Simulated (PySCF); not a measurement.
## Vibration and rotation of LiAt

RHF-CCSD(T) constants of LiAt, ¹Σ⁺ (singlet), closed shell (basis Li aug-cc-pVDZ, At aug-cc-pVDZ-PP with ECP60; scalar-relativistic core potentials; PySCF 2.14; masses 7.0160 and 209.9871 u):

* ωe: 443.1 cm⁻¹
* ωexe: 1.67 cm⁻¹
* Be: 0.39309 cm⁻¹
* αe: 0.00326 cm⁻¹
* D (centrifugal): 1.24e-06 cm⁻¹
* De to Li + At: 3.38 eV

**Question.** Estimate the standard entropy (1 bar) and heat capacity of the ideal gas at 1000 K, rigid rotor with B0 and harmonic oscillator at the fundamental.

**Answer.** Translation (Sackur–Tetrode, M = 217.00 u): 201.1 J/(mol K). Rotation: q = kT/(σB0) = 1780 with σ = 1, 70.5. Vibration: x = hcν0/kT = 0.633, 12.26. S° = 283.9 J/(mol K); Cp = 7R/2 + 8.04 = 37.1 J/(mol K).

Correlated steps freeze 4 core orbitals. Correlated levels converge slowly with the basis: in double zeta they bind strong bonds too weakly, by up to about 1 eV, and carry superposition errors of some tenths. These are scalar-relativistic numbers at best; spin–orbit coupling would shift them, the dissociation energy most. Where the molecule has an RHF reference, its open-shell atoms are computed with UHF.
